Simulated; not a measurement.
Rf, 104 electrons, occupied as [Rn] 5f14 6d2 7s2.

Calculated with a radial shooting solver on a logarithmic mesh with Libxc functionals: Dirac Kohn-Sham, BLYP, spin-unpolarised, spherical densities, point nucleus; open shells fill j = l - 1/2 first.

Energy parts (hartree):
total: -38780.5883
kinetic: 52047.7975
electron-nucleus: -104378.0408
Hartree: 14158.1668
exchange-correlation: -608.5117

Orbitals (lengths in bohr, moments of r in powers of bohr; r(90%) holds 90 % of the orbital's charge):
orbital,occ.,eigenvalue (hartree),<r^2>,r(90%),<r^4>,small-component weight
1s1/2,2,-5798.904,0.0001798,0.0211,9.752e-08,1.72e-01
2s1/2,2,-1137.609,0.002595,0.0738,0.00001234,4.17e-02
2p1/2,2,-1100.039,0.001733,0.0632,6.777e-06,4.18e-02
2p3/2,4,-834.9991,0.002888,0.0792,0.00001646,3.32e-02
3s1/2,2,-297.8496,0.01696,0.180,0.0004408,1.45e-02
3p1/2,2,-281.0034,0.01505,0.172,0.0003657,1.45e-02
3p3/2,4,-217.9894,0.02106,0.202,0.0006948,1.19e-02
3d3/2,4,-193.1138,0.01555,0.179,0.0004255,1.18e-02
3d5/2,6,-181.4481,0.01710,0.187,0.0005052,1.12e-02
4s1/2,2,-81.11610,0.07693,0.374,0.008468,5.51e-03
4p1/2,2,-73.30983,0.07566,0.374,0.008380,5.40e-03
4p3/2,4,-55.90399,0.1007,0.429,0.01470,4.42e-03
4d3/2,4,-44.09069,0.09714,0.429,0.01439,4.20e-03
4d5/2,6,-41.09011,0.1046,0.444,0.01661,3.98e-03
4f5/2,6,-25.52583,0.09261,0.433,0.01471,3.63e-03
4f7/2,8,-24.67327,0.09596,0.440,0.01573,3.54e-03
5s1/2,2,-19.18491,0.3083,0.739,0.1325,1.98e-03
5p1/2,2,-15.90393,0.3263,0.765,0.1509,1.86e-03
5p3/2,4,-11.23387,0.4350,0.884,0.2687,1.48e-03
5d3/2,4,-6.56206,0.5146,0.975,0.3954,1.24e-03
5d5/2,6,-5.88262,0.5577,1.02,0.4659,1.16e-03
6s1/2,2,-2.80142,1.459,1.62,3.066,4.94e-04
6p1/2,2,-1.78934,1.794,1.82,4.817,4.01e-04
6p3/2,4,-1.04025,2.703,2.25,11.25,2.64e-04
5f5/2,6,-0.65696,1.047,1.46,2.234,6.90e-04
5f7/2,8,-0.54754,1.125,1.52,2.654,6.54e-04
7s1/2,2,-0.20395,12.48,4.91,251.1,5.27e-05
6d3/2,2,-0.08356,9.272,4.48,197.8,8.58e-05
7p1/2,0,-0.06524,24.98,7.12,1132,2.50e-05
6d5/2,0,-0.05319,12.32,5.22,375.2,6.67e-05
7p3/2,0,-0.03119,45.11,9.63,3861,1.35e-05

The highest occupied level is 6d3/2 at -2.274 eV. For comparison, the ionisation energy in NIST's Atomic Spectra Database is 6.02 eV (theoretical). In exact Kohn-Sham theory the highest level is minus the ionisation energy, but local and semilocal functionals leave it too shallow, through self-interaction and a potential that decays too fast; potentials with the right tail come closer. The density falls to 0.001 e/bohr^3 at r = 4.96 bohr. Summed over all electrons, <r^2> = 87.89 bohr^2, which gives a Langevin (diamagnetic) susceptibility term of -69.6 x 10^-6 cm^3/mol.

Beside tabulated values, note that spin-unpolarised runs miss the spin-polarisation part of the exchange energy of open shells.

Timing: the run behind this took 0.37 s of wall time on one thread (processor not recorded).
